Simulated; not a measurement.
Computed with an electronic-structure code on PBE0-D4/def2-TZVP structures; ΔE is electronic, products minus reactants. CCSD(T)/CBS adds triple-zeta CCSD(T) − MP2 to the extrapolated MP2 energy (def2 sets, frozen cores). This one scheme is used for every species. Functionals use def2-TZVPP. B3LYP here is the variant with VWN-RPA as its local correlation; programs differ in this. Each species was taken in one conformer, which may not be the lowest.

`C#CO[SiH2]F` + `N=C(N)S` → `N=C(S)N[SiH2]F` + `C#CO`  (ligand exchange at the Si–O bond)

Task: Is it downhill or uphill in electronic energy at CCSD(T)/CBS, and by how much? (Estimate.)

Result: the program gave: Uphill: ΔE = +8.4 kcal/mol.

Task: What do these levels give: PBE0-D4, B3LYP-D4, B2PLYP, HF/def2-TZVPP, MP2/def2-QZVPP, MP2/CBS(def2)? (An estimate is asked.)

Result: The calculation gave: PBE0-D4 7.6, B3LYP-D4 8.5, B2PLYP 9.5, HF/def2-TZVPP 11.3, MP2/def2-QZVPP 8.6, MP2/CBS(def2) 8.5 kcal/mol.

Largest T1 diagnostic among the species: 0.014.

The D4 term adds −1.4 kcal/mol with B3LYP and −0.8 kcal/mol with PBE0; it sums over pairs of atoms, weighted by their polarisabilities, and B3LYP, whose exchange is more repulsive, gets the larger term. In def2-TZVPP, CCSD(T) changes the Hartree–Fock value by −3.0 kcal/mol (the triples alone add −0.5 kcal/mol) and MP2 changes it by −2.9 kcal/mol.

Wall-clock times of runs on species here (5 to 11 atoms): PBE0-D4/def2-TZVPP single point (4 runs), 0.45 to 11 s each; CCSD(T)/def2-TZVPP single point (4 runs), 2.7 s to 4.3 min each. They ran on 2 to 4 threads of various Arm Neoverse and Intel Xeon processors. The hosts were shared, so the times are rough. The program was a development build.
